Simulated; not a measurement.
Values are calculated unless marked as measured or tabulated.
All-electron atom: Lr8+ in [Xe] 4f14 5d10 5f10 6s1 6p6 (not the ground configuration).

Code: a radial shooting solver on a logarithmic mesh with Libxc functionals. Model: scalar-relativistic Kohn-Sham, r2SCAN, spin-polarised, spherical densities, finite nucleus; open shells are filled with parallel spins first (spin-orbit coupling, left out, can overturn this in heavy ions); meta-GGA in the generalised Kohn-Sham scheme; Fermi nuclear charge, rms radius 5.95 fm (estimated from 0.836 A^(1/3) + 0.57 fm).

Energy parts (Ry):
part                        energy
total                  -74955.4034
kinetic                 93192.1096
electron-nucleus      -193492.6100
Hartree                 26498.8115
exchange-correlation    -1153.7146

Orbitals (lengths in bohr, moments of r in powers of bohr):
| orbital | occ. | eigenvalue (Ry) | <r^2> |
|---|---|---|---|
| 1s up | 1 | -11321.78 | 0.0001869 |
| 1s down | 1 | -11321.77 | 0.0001869 |
| 2s up | 1 | -2226.185 | 0.002747 |
| 2s down | 1 | -2226.180 | 0.002747 |
| 2p up | 3 | -1765.051 | 0.002641 |
| 2p down | 3 | -1765.045 | 0.002641 |
| 3s up | 1 | -590.2189 | 0.01766 |
| 3s down | 1 | -590.1288 | 0.01766 |
| 3p up | 3 | -465.0509 | 0.01999 |
| 3p down | 3 | -464.9533 | 0.01998 |
| 3d up | 5 | -374.8140 | 0.01687 |
| 3d down | 5 | -374.7368 | 0.01686 |
| 4s up | 1 | -167.6684 | 0.07962 |
| 4s down | 1 | -167.6183 | 0.07965 |
| 4p up | 3 | -126.8753 | 0.09629 |
| 4p down | 3 | -126.8410 | 0.09629 |
| 4d up | 5 | -92.31356 | 0.1040 |
| 4d down | 5 | -92.26956 | 0.1040 |
| 4f up | 7 | -58.13045 | 0.09714 |
| 4f down | 7 | -58.04812 | 0.09709 |
| 5s up | 1 | -46.79501 | 0.3213 |
| 5s down | 1 | -46.55725 | 0.3199 |
| 5p up | 3 | -33.64232 | 0.4152 |
| 5p down | 3 | -33.33251 | 0.4129 |
| 5d up | 5 | -21.49986 | 0.5428 |
| 5d down | 5 | -21.13965 | 0.5402 |
| 5f up | 7 | -10.10674 | 0.8728 |
| 5f down | 3 | -9.74191 | 0.8853 |
| 6s up | 1 | -14.03709 | 1.346 |
| 6s down | 0 | -13.68595 | 1.373 |
| 6p up | 3 | -10.33812 | 1.883 |
| 6p down | 3 | -10.10561 | 1.935 |

The highest occupied level is 5f down at -132.55 eV. The configuration is held as typed, so some empty levels lie below it. The density falls to 0.001 e/bohr^3 at r = 2.70 bohr. The electron density at the nucleus is 1.781e+07 e/bohr^3 (large components only). Summed over all electrons, <r^2> = 33.59 bohr^2, which gives a Langevin (diamagnetic) susceptibility term of -26.6 x 10^-6 cm^3/mol. Spin moment in Bohr magnetons: 5. The spin density at the nucleus is 5431 e/bohr^3 (1s 22, 2s 5, 3s -53, 4s 77, 5s -162, 6s 5542).

Timing: the calculation behind this needed 0.36 s of wall time on one thread (processor not recorded).
